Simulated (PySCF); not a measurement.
# trans-W(CS)2(CO)4: computed shieldings and shifts

trans-W(CS)2(CO)4, C6O4S2W.

Geometry:
| atom | x (Å) | y (Å) | z (Å) |
| --- | --- | --- | --- |
| W1 | 0.006 | -0.005 | 0.001 |
| C2 | -0.019 | -0.013 | 2.051 |
| S3 | -0.047 | -0.017 | 3.599 |
| C4 | 0.019 | 0.009 | -2.049 |
| S5 | 0.024 | 0.023 | -3.596 |
| C6 | 2.085 | -0.004 | 0.020 |
| O7 | 3.226 | -0.004 | 0.031 |
| C8 | -2.072 | -0.008 | -0.017 |
| O9 | -3.213 | -0.011 | -0.030 |
| C10 | 0.002 | 2.073 | 0.012 |
| O11 | -0.002 | 3.214 | 0.019 |
| C12 | 0.010 | -2.084 | -0.008 |
| O13 | 0.012 | -3.225 | -0.012 |

GIAO calculations in PySCF 2.14 on the PBE0-D3(BJ)/def2-SVP structure: isolated species, scalar relativity only through the core potential, equivalent atoms averaged; basis pcSseg-1 (def2-TZVP on W).

(1) Give the isotropic shieldings (ppm) with B3LYP, PBE0.

(2) And the chemical shifts, against references computed in the same way?

(3) Which part of the shielding of S3/S5 depends on the functional?

Answers

(1) 
```tsv
atoms	environment	B3LYP	PBE0
S3/S5	sulfur bonded to C	98	105
O7/O9/O11/O13	oxygen bonded to C	-85.3	-84.0
C2/C4	carbon bonded to S, W	-159.8	-153.2
C6/C8/C10/C12	carbon bonded to O, W	-33.1	-28.2
HOMO–LUMO gap (eV)	–	3.59	3.90
```

(2) 
```tsv
atoms	nucleus, reference	B3LYP	PBE0
S3/S5	33S, CS2	387	391
O7/O9/O11/O13	17O, H2O	419.3	418.6
C2/C4	13C, TMS	339.0	337.6
C6/C8/C10/C12	13C, TMS	212.3	212.6
```

(3) Diamagnetic: B3LYP 1058, PBE0 1058 ppm; paramagnetic: B3LYP -960, PBE0 -953 ppm. The diamagnetic part, set mainly by inner electrons, hardly moves; the paramagnetic part goes with low-lying magnetically allowed excitations and carries the spread.

W is described by an effective core potential, so it has no shielding of its own here; spin–orbit effects on the atoms bonded to it, which can be large, are absent, and the values of these neighbours are rough. Unscaled 17O shifts of doubly bonded oxygen tend to come out too high, by tens of ppm or more. Experimental scales use liquid or dissolved standards, which lie at an offset from isolated H2O (liquid H2O: subtract about 36 ppm).

Wall time of the runs with 13 atoms in the input: B3LYP/pcSseg-1 W:def2-TZVP NMR shielding, 56 s; PBE0/pcSseg-1 W:def2-TZVP NMR shielding, 76 s. They ran on one thread of Arm Neoverse V2. Each time covers all that its run computed. The hosts were shared with other jobs, which can slow a run.
